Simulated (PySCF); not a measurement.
## Po⁷¹⁺ (polonium, charge +71) across methods

[Ne] 3s2 3p1, 2P determinant. All numbers are calculated (PySCF 2.14, no relativity, point nucleus, in an even-tempered Gaussian basis (16 s from 22 bohr⁻², ratio 2.5; 10 p from 29 bohr⁻², ratio 2.5; 4 d from 110 bohr⁻², ratio 2.7; 4 f from 160 bohr⁻², ratio 2.7)).

| method | E (hartree) | mean ε 3s α (eV) | mean ε 3s β (eV) | mean ε 3p α (eV) | Σ⟨r²⟩ (bohr²) | ⟨S²⟩ |
| --- | --- | --- | --- | --- | --- | --- |
| UHF | -14335.85298 | -8501.8 | -8471.6 | -8350.3 | 0.1437 | 0.750 |
| LDA | -14326.31 | -8434.9 | -8421.0 | -8283.7 | 0.1437 | 0.750 |
| PBE | -14335.63 | -8437.8 | -8423.0 | -8287.2 | 0.1436 | 0.750 |
| PBE0 | -14335.83 | -8454.1 | -8435.6 | -8303.2 | 0.1437 | 0.750 |
| TPSSh | -14336.53 | -8446.5 | -8428.4 | -8294.7 | 0.1437 | 0.750 |
| r2SCAN | -14336.18 | -8441.6 | -8423.5 | -8290.5 | 0.1437 | 0.750 |
| BHandHLYP | -14336.58 | -8470.9 | -8448.2 | -8320.0 | 0.1437 | 0.750 |

A non-relativistic calculation at this Z misses sizeable relativistic shifts. Spin-orbit coupling, absent here, splits the open shell strongly.
